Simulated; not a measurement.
Reactions of C2H9ClSi2, SMILES `C[SiH](C)[SiH2]Cl`.

Computed with an electronic-structure code on PBE0-D4/def2-TZVP structures; ΔE is electronic, products minus reactants. CBS: MP2 limit from def2 TZ/QZ plus the TZ coupled-cluster correction, frozen cores. This one scheme is used for every species. DFT in def2-TZVPP. For Br, Ge outer-core shells are correlated without core-valence functions, which leaves a few kJ/mol of doubt a bond. Scalar relativity is left out up to krypton. One conformer a species, not always the lowest.

```
                                                                                reaction  CCSD/CBS(def2) (kcal/mol)  ωB97X-V (kcal/mol)  PBE0-D4 (kcal/mol)  CCSD(T)/CBS(def2) (kcal/mol)
           `C[SiH](C)[SiH2]Cl` + `O[CH2][AlH][Cl]` → `C[SiH](C)[AlH][Cl]` + `OC[SiH2]Cl`                       -1.8                -1.5                -1.5                          -1.7
                            `C[SiH](C)[SiH2]Cl` + `BNCC` → `BN(CC)[SiH2]Cl` + `C[SiH2]C`                      -12.0               -10.8                -7.7                         -11.9
                      `C[SiH](C)[SiH2]Cl` + `O[SiH2]F` → `CO[SiH2]F` + `C[SiH2][SiH2]Cl`                       23.3                21.9                23.4                          23.7
                         `C[SiH](C)[SiH2]Cl` + `C=CC#N` → `C[SiH](C)C#N` + `C=C[SiH2]Cl`                      -15.4               -13.5                -9.9                         -14.8
                    `C[SiH](C)[SiH2]Cl` + `CC(C)C#N` → `C[SiH2][SiH2]Cl` + `CC(C)(C)C#N`                        8.3                 8.3                 9.4                           8.1
                                  `C[SiH](C)[SiH2]Cl` + HBr → `C[SiH](C)Br` + `[SiH3]Cl`                      -26.7               -25.2               -23.0                         -26.0
       `C[SiH](C)[SiH2]Cl` + `C[NH][GeH2][Cl]` → `Cl[SiH2][NH][GeH2][Cl]` + `C[SiH](C)C`                      -36.7               -34.5               -32.3                         -36.2
                     `C[SiH](C)[SiH2]Cl` + `FB(Cl)Br` → `C[SiH](C)[SiH2]F` + `ClB(Cl)Br`                        7.3                 8.1                 8.5                           7.0
               `C[SiH](C)[SiH2]Cl` + `C[SiH](F)CS` → `C[SiH](S)[SiH2]Cl` + `CC[SiH](C)F`                      -16.2               -15.6               -16.2                         -16.1
`C[SiH](C)[SiH2]Cl` + `Cl[SiH2][NH][GeH3]` → `C[SiH](C)[N]([GeH3])[SiH2]Cl` + `[SiH3]Cl`                      -17.1               -16.0               -13.6                         -17.4
```

Largest T1 diagnostic: 0.014, for `C=CC#N`.

Wall-clock times of runs on species here (2 to 19 atoms): PBE0-D4/def2-TZVPP single point (29 runs), 0.5 to 9.5 s each on 2 to 4 threads, plus one NVIDIA H100 GPU for 5 of the runs; wB97X-V/def2-TZVPP single point (29 runs), 1.1 to 19 s each on 2 to 4 threads, plus one NVIDIA H100 GPU for 5 of the runs; CCSD(T)/def2-TZVPP single point (29 runs), 0.89 s to 24 min each on 2 to 4 threads, plus one NVIDIA H100 GPU for 7 of the runs; PBE0-D4/def2-TZVP vibrational analysis (22 runs), 3.5 s to 7.8 min each on 2 to 4 threads, plus one NVIDIA H100 GPU for one of the runs. They ran on various AMD EPYC, Arm Neoverse and Intel Xeon processors (where recorded). Some hosts and some GPUs were shared, so the times are rough. The program was a development build.
